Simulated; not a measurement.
The numbers below are computed, except where a source is named.
Neutral francium, 87 electrons, occupied as [Rn] 7s1.

Level of theory: Dirac Kohn-Sham, BLYP, spin-unpolarised, spherical densities, point nucleus (a radial shooting solver on a logarithmic mesh with Libxc functionals).

Energy parts (hartree):
total: -24329.9458
kinetic: 29033.5066
electron-nucleus: -62150.5990
Hartree: 9221.3516
exchange-correlation: -434.2049

Orbitals (lengths in bohr, moments of r in powers of bohr; <r^-3> diverges for s and p1/2; r(max) is where P^2 peaks; r(90%) holds 90 % of the orbital's charge):
[
 {"orbital": "1s1/2", "occ.": "2", "eigenvalue (hartree)": "-3719.767", "r(max)": "0.008939", "<r^-3>": "-", "<r^2>": "0.0003051", "r(90%)": "0.0272", "small-component weight": "1.12e-01"},
 {"orbital": "2s1/2", "occ.": "2", "eigenvalue (hartree)": "-679.7693", "r(max)": "0.05273", "<r^-3>": "-", "<r^2>": "0.004539", "r(90%)": "0.0968", "small-component weight": "2.61e-02"},
 {"orbital": "2p1/2", "occ.": "2", "eigenvalue (hartree)": "-654.1369", "r(max)": "0.03815", "<r^-3>": "-", "<r^2>": "0.003164", "r(90%)": "0.0843", "small-component weight": "2.62e-02"},
 {"orbital": "2p3/2", "occ.": "4", "eigenvalue (hartree)": "-547.1597", "r(max)": "0.04646", "<r^-3>": "28880", "<r^2>": "0.004337", "r(90%)": "0.0969", "small-component weight": "2.26e-02"},
 {"orbital": "3s1/2", "occ.": "2", "eigenvalue (hartree)": "-167.6216", "r(max)": "0.1485", "<r^-3>": "-", "<r^2>": "0.02936", "r(90%)": "0.236", "small-component weight": "8.88e-03"},
 {"orbital": "3p1/2", "occ.": "2", "eigenvalue (hartree)": "-156.0244", "r(max)": "0.1380", "<r^-3>": "-", "<r^2>": "0.02654", "r(90%)": "0.227", "small-component weight": "8.83e-03"},
 {"orbital": "3p3/2", "occ.": "4", "eigenvalue (hartree)": "-131.7499", "r(max)": "0.1546", "<r^-3>": "6991", "<r^2>": "0.03276", "r(90%)": "0.251", "small-component weight": "7.78e-03"},
 {"orbital": "3d3/2", "occ.": "4", "eigenvalue (hartree)": "-113.0645", "r(max)": "0.1194", "<r^-3>": "1236", "<r^2>": "0.02477", "r(90%)": "0.226", "small-component weight": "7.67e-03"},
 {"orbital": "3d5/2", "occ.": "6", "eigenvalue (hartree)": "-108.0084", "r(max)": "0.1239", "<r^-3>": "980.8", "<r^2>": "0.02644", "r(90%)": "0.233", "small-component weight": "7.40e-03"},
 {"orbital": "4s1/2", "occ.": "2", "eigenvalue (hartree)": "-40.52428", "r(max)": "0.3320", "<r^-3>": "-", "<r^2>": "0.1384", "r(90%)": "0.502", "small-component weight": "3.14e-03"},
 {"orbital": "4p1/2", "occ.": "2", "eigenvalue (hartree)": "-35.39997", "r(max)": "0.3287", "<r^-3>": "-", "<r^2>": "0.1392", "r(90%)": "0.507", "small-component weight": "3.04e-03"},
 {"orbital": "4p3/2", "occ.": "4", "eigenvalue (hartree)": "-29.25812", "r(max)": "0.3617", "<r^-3>": "1782", "<r^2>": "0.1684", "r(90%)": "0.557", "small-component weight": "2.64e-03"},
 {"orbital": "4d3/2", "occ.": "4", "eigenvalue (hartree)": "-21.00539", "r(max)": "0.3508", "<r^-3>": "291.1", "<r^2>": "0.1710", "r(90%)": "0.572", "small-component weight": "2.43e-03"},
 {"orbital": "4d5/2", "occ.": "6", "eigenvalue (hartree)": "-19.86343", "r(max)": "0.3606", "<r^-3>": "225.1", "<r^2>": "0.1807", "r(90%)": "0.588", "small-component weight": "2.33e-03"},
 {"orbital": "4f5/2", "occ.": "6", "eigenvalue (hartree)": "-9.07365", "r(max)": "0.3121", "<r^-3>": "52.91", "<r^2>": "0.1840", "r(90%)": "0.618", "small-component weight": "1.98e-03"},
 {"orbital": "4f7/2", "occ.": "8", "eigenvalue (hartree)": "-8.79364", "r(max)": "0.3164", "<r^-3>": "49.84", "<r^2>": "0.1892", "r(90%)": "0.626", "small-component weight": "1.94e-03"},
 {"orbital": "5s1/2", "occ.": "2", "eigenvalue (hartree)": "-8.10308", "r(max)": "0.7046", "<r^-3>": "-", "<r^2>": "0.6298", "r(90%)": "1.06", "small-component weight": "9.34e-04"},
 {"orbital": "5p1/2", "occ.": "2", "eigenvalue (hartree)": "-6.22302", "r(max)": "0.7310", "<r^-3>": "-", "<r^2>": "0.7001", "r(90%)": "1.13", "small-component weight": "8.43e-04"},
 {"orbital": "5p3/2", "occ.": "4", "eigenvalue (hartree)": "-4.90526", "r(max)": "0.8043", "<r^-3>": "379.3", "<r^2>": "0.8548", "r(90%)": "1.25", "small-component weight": "7.11e-04"},
 {"orbital": "5d3/2", "occ.": "4", "eigenvalue (hartree)": "-2.20137", "r(max)": "0.8935", "<r^-3>": "47.47", "<r^2>": "1.182", "r(90%)": "1.50", "small-component weight": "5.23e-04"},
 {"orbital": "5d5/2", "occ.": "6", "eigenvalue (hartree)": "-2.01887", "r(max)": "0.9197", "<r^-3>": "36.07", "<r^2>": "1.260", "r(90%)": "1.55", "small-component weight": "4.94e-04"},
 {"orbital": "6s1/2", "occ.": "2", "eigenvalue (hartree)": "-1.03088", "r(max)": "1.580", "<r^-3>": "-", "<r^2>": "3.496", "r(90%)": "2.53", "small-component weight": "1.92e-04"},
 {"orbital": "6p1/2", "occ.": "2", "eigenvalue (hartree)": "-0.56338", "r(max)": "1.776", "<r^-3>": "-", "<r^2>": "4.804", "r(90%)": "3.01", "small-component weight": "1.40e-04"},
 {"orbital": "6p3/2", "occ.": "4", "eigenvalue (hartree)": "-0.39579", "r(max)": "2.008", "<r^-3>": "45.55", "<r^2>": "6.361", "r(90%)": "3.49", "small-component weight": "1.06e-04"},
 {"orbital": "7s1/2", "occ.": "1", "eigenvalue (hartree)": "-0.07775", "r(max)": "4.552", "<r^-3>": "-", "<r^2>": "34.31", "r(90%)": "8.17", "small-component weight": "1.78e-05"}
]

The highest occupied level is 7s1/2 at -2.116 eV. For comparison, the ionisation energy in NIST's Atomic Spectra Database is 4.073 eV (measured). In exact Kohn-Sham theory the highest level is minus the ionisation energy, but local and semilocal functionals leave it too shallow, through self-interaction and a potential that decays too fast; potentials with the right tail come closer. The density falls to 0.001 e/bohr^3 at r = 4.93 bohr. Summed over all electrons, <r^2> = 100.9 bohr^2, which gives a Langevin (diamagnetic) susceptibility term of -79.9 x 10^-6 cm^3/mol.

Beside tabulated values, note that spin-unpolarised runs miss the spin-polarisation part of the exchange energy of open shells.

Time and hardware: the run behind this took 0.2 s (wall time) on one thread (processor not recorded).
